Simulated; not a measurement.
All-electron atom: Pa2+ in [Rn] 5f2 6d1.

Calculated with a radial shooting solver on a logarithmic mesh with Libxc functionals: scalar-relativistic Kohn-Sham, PBE, spin-polarised, spherical densities, point nucleus; open shells are filled with parallel spins first (spin-orbit coupling, left out, can overturn this in heavy ions).

Energy parts (hartree):
| part | energy |
|---|---|
| total | -27205.2710 |
| kinetic | 31892.7388 |
| electron-nucleus | -68739.5795 |
| Hartree | 10103.9753 |
| exchange-correlation | -462.4055 |

Orbitals (lengths in bohr, moments of r in powers of bohr; <r^-3> diverges for s and p1/2):
1s down: occ. 1; eigenvalue (hartree) -4155.158
1s up: occ. 1; eigenvalue (hartree) -4155.158
2s up: occ. 1; eigenvalue (hartree) -774.0246
2s down: occ. 1; eigenvalue (hartree) -774.0240
2p up: occ. 3; eigenvalue (hartree) -645.0778; <r^-3> 45380
2p down: occ. 3; eigenvalue (hartree) -645.0773; <r^-3> 45380
3s up: occ. 1; eigenvalue (hartree) -195.0187
3s down: occ. 1; eigenvalue (hartree) -195.0129
3p up: occ. 3; eigenvalue (hartree) -159.1414; <r^-3> 10960
3p down: occ. 3; eigenvalue (hartree) -159.1354; <r^-3> 10960
3d up: occ. 5; eigenvalue (hartree) -127.5985; <r^-3> 1229
3d down: occ. 5; eigenvalue (hartree) -127.5937; <r^-3> 1229
4s up: occ. 1; eigenvalue (hartree) -49.67102
4s down: occ. 1; eigenvalue (hartree) -49.66684
4p up: occ. 3; eigenvalue (hartree) -37.95238; <r^-3> 2863
4p down: occ. 3; eigenvalue (hartree) -37.94890; <r^-3> 2863
4d up: occ. 5; eigenvalue (hartree) -26.01275; <r^-3> 291.8
4d down: occ. 5; eigenvalue (hartree) -26.00896; <r^-3> 291.8
4f up: occ. 7; eigenvalue (hartree) -13.29293; <r^-3> 64.73
4f down: occ. 7; eigenvalue (hartree) -13.28705; <r^-3> 64.73
5s up: occ. 1; eigenvalue (hartree) -11.30719
5s down: occ. 1; eigenvalue (hartree) -11.28647
5p up: occ. 3; eigenvalue (hartree) -7.71911; <r^-3> 663.7
5p down: occ. 3; eigenvalue (hartree) -7.69116; <r^-3> 666.1
5d up: occ. 5; eigenvalue (hartree) -3.90819; <r^-3> 54.48
5d down: occ. 5; eigenvalue (hartree) -3.87162; <r^-3> 54.79
6s up: occ. 1; eigenvalue (hartree) -2.17217
6s down: occ. 1; eigenvalue (hartree) -2.12216
6p up: occ. 3; eigenvalue (hartree) -1.31448; <r^-3> 107.2
6p down: occ. 3; eigenvalue (hartree) -1.26445; <r^-3> 107.0
5f up: occ. 2; eigenvalue (hartree) -0.57411; <r^-3> 4.779
6d up: occ. 1; eigenvalue (hartree) -0.53211; <r^-3> 4.873
5f down: occ. 0; eigenvalue (hartree) -0.52622; <r^-3> 4.816
6d down: occ. 0; eigenvalue (hartree) -0.48825; <r^-3> 4.715

The highest occupied level is 6d up at -14.479 eV. Summed over all electrons, <r^2> = 62.32 bohr^2, which gives a Langevin (diamagnetic) susceptibility term of -49.4 x 10^-6 cm^3/mol. Spin moment in Bohr magnetons: 3.

Timing: the calculation behind this took 0.48 s (wall time) on one thread (processor not recorded).
